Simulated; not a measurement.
# Redistribution: CH3I + C3H8S → CH4S + C3H7I

Species: CH3I (methyl iodide) `CI`, singlet; C3H8S (2-propanethiol) `CC(C)S`, singlet; CH4S (methanethiol) `CS`, singlet; C3H7I (2-iodopropane) `CC(C)I`, singlet. The partners trade I for SH; both sit on C, so the bond types are kept.

Shapes, held fixed at every level: PBE0-D4/def2-TZVP. Flexible molecules stand in one conformer, not always the lowest. Programs: an electronic-structure code. The zero-point and thermal change to 298 K, harmonic and unscaled (PBE0-D4/def2-TZVP), is +0.6 kJ/mol.

**The experiment to reproduce.** Tabulated heats of formation (Active Thermochemical Tables, CRC Handbook of Chemistry and Physics): CH3I +15.0 (ATcT); C3H8S -76.2 (CRC); CH4S -22.9 (CRC); C3H7I -40.3 (CRC) kJ/mol, which give ΔH(298 K) = -2.0 kJ/mol.

| level | kind | ΔH (kJ/mol) | computed − measured |
| --- | --- | --- | --- |
| HF/def2-SVP | Hartree–Fock | +1.5 | +3.5 |
| SPW92/def2-TZVPP | LDA | -1.1 | +0.9 |
| PBE-D4/def2-TZVPP | GGA | -1.5 | +0.5 |
| BHLYP-D4/def2-TZVPP | global hybrid | -1.4 | +0.6 |
| PBE0-D4/def2-TZVPP | global hybrid | -0.9 | +1.1 |
| MP2/def2-SVP | perturbation theory | +1.5 | +3.4 |
| CCSD/def2-TZVPP | coupled cluster or CI | -0.6 | +1.4 |
| CCSD(T)/def2-TZVPP | coupled cluster or CI | -1.0 | +1.0 |

All levels lie within 4 kJ/mol, near the uncertainty of the heats themselves, so they can't be ranked here. The heats of C3H7I come from older tables and can be uncertain by 10 kJ/mol or more. For atoms past krypton def2 sets carry core potentials with scalar relativity. Correlated rows may include outer-core shells of I, which these sets cover unevenly.

Cost: 28 timed runs behind this (inputs of 5 to 12 atoms) needed 0.2 s to 2.6 min of wall time each (median 1.7 s), on 4 threads of various Arm Neoverse and Intel Xeon processors (where recorded). Of these: PBE-D4/def2-TZVPP single point (4 runs), 0.4 to 2 s each; PBE0-D4/def2-TZVP vibrational analysis (4 runs), 7.5 s to 2 min each. This isn't a like-for-like benchmark. Some hosts were shared with other jobs. The program was a development build.
